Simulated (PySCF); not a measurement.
Lowest triplet excitation (TDA) (eV) of eight silicon and germanium compounds: TDA-PBE beside TDA-M06-2X, computed with PySCF for isolated molecules in the bases named; differences from unrounded values. The eight are the first of their class met in an unordered collection, after screening for sound electronic states; none was chosen by its value. Each molecule has one DFT geometry for both levels.

| molecule | basis | TDA-M06-2X |
|---|---|---|
| C4H10Si2, SMILES C[Si@H]1C=CC[SiH2]1 | def2-SVPD | 4.52 |
| C₂H₉FOSi₂, SMILES O[C@H]([SiH3])C[SiH2]F | def2-SVPD | 6.42 |
| Si(CCH)2(Cl)(H) (C4H3ClSi), SMILES C#C[SiH](C#C)Cl | def2-SVPD | 4.95 |
| C3H12Si3, SMILES [SiH3][SiH2][SiH]1CCC1 | def2-SVPD | 5.69 |
| B(Cl)(Me)(OSiH3) (CH6BClOSi), SMILES B(Cl)(O[SiH3])C | def2-SVPD | 6.78 |
| FH5O3Si2, SMILES [SiH2]([Si](O)(O)O)F | def2-SVPD | 5.89 |
| C₄H₆OSi, SMILES O=C1CC=C[SiH2]1 | def2-SVPD | 2.52 |
| C2H8N2Si2, SMILES N[Si@@H]1C=N[C@H]1[SiH3] | def2-SVPD | 3.26 |

Question: Estimate the TDA-PBE values and say how TDA-PBE differs from TDA-M06-2X over the set. (Estimate from the structure and the level; the computed values follow.)

Answer: 
```json
[
 {"molecule": "C4H10Si2, SMILES C[Si@H]1C=CC[SiH2]1", "TDA-PBE": "4.23", "difference": "-0.29"},
 {"molecule": "C₂H₉FOSi₂, SMILES O[C@H]([SiH3])C[SiH2]F", "TDA-PBE": "5.16", "difference": "-1.26"},
 {"molecule": "Si(CCH)2(Cl)(H) (C4H3ClSi), SMILES C#C[SiH](C#C)Cl", "TDA-PBE": "4.57", "difference": "-0.38"},
 {"molecule": "C3H12Si3, SMILES [SiH3][SiH2][SiH]1CCC1", "TDA-PBE": "5.19", "difference": "-0.50"},
 {"molecule": "B(Cl)(Me)(OSiH3) (CH6BClOSi), SMILES B(Cl)(O[SiH3])C", "TDA-PBE": "5.99", "difference": "-0.79"},
 {"molecule": "FH5O3Si2, SMILES [SiH2]([Si](O)(O)O)F", "TDA-PBE": "5.14", "difference": "-0.75"},
 {"molecule": "C₄H₆OSi, SMILES O=C1CC=C[SiH2]1", "TDA-PBE": "2.41", "difference": "-0.11"},
 {"molecule": "C2H8N2Si2, SMILES N[Si@@H]1C=N[C@H]1[SiH3]", "TDA-PBE": "3.09", "difference": "-0.17"}
]
```
TDA-PBE lies below TDA-M06-2X in 8 and above it in 0 of the eight; the mean signed difference is -0.53 and the largest -1.26 eV.
